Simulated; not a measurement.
Fractional charge and spin in the 6s shell of neptunium: the spin-up occupation runs from 0 to 1 and the spin-down occupation from 0 to 1; the fullest corner is Np3+, [Xe] 4f14 5d10 5f(up 2, down 2) 6p6 6s(up 1, down 1). All-electron calculation, scalar-relativistic Kohn-Sham, LDA (Slater exchange, Perdew-Wang correlation), spin-polarised, spherical densities, point nucleus. Program: a radial shooting solver on a logarithmic mesh with Libxc functionals. Energy (eV) above the fullest corner. The planes named below are the two flat planes that join the four corners, with an edge along up + down = one added electron.

\begin{tabular}{lrrr}
down \ up & 0 & 0.5 & 1 \\ \hline
0 & 174.132 & 125.244 & 79.857 \\
0.5 & 125.244 & 80.039 & 38.259 \\
1 & 79.857 & 38.259 & 0.000 \\
\end{tabular}

Corners above the fullest one (they belong to Np4+ and the next ion): (up 1, down 0) 79.857 eV, (up 0, down 1) 79.857 eV, (up 0, down 0) 174.13 eV. With half an added electron in each spin the energy lies 0.181 eV from the planes, and with half an added electron in spin up alone -1.751 eV. The planes are only a guide here: the flat-plane condition holds for ground states with one frontier orbital, while this shell lies below other occupied shells, so the corners above the fullest one are inner-hole states and not the ground states of those ions.

Run times: 6 timed runs behind this took 0.31 to 5.4 s of wall time each (median 0.33 s), on one thread (processor not recorded).
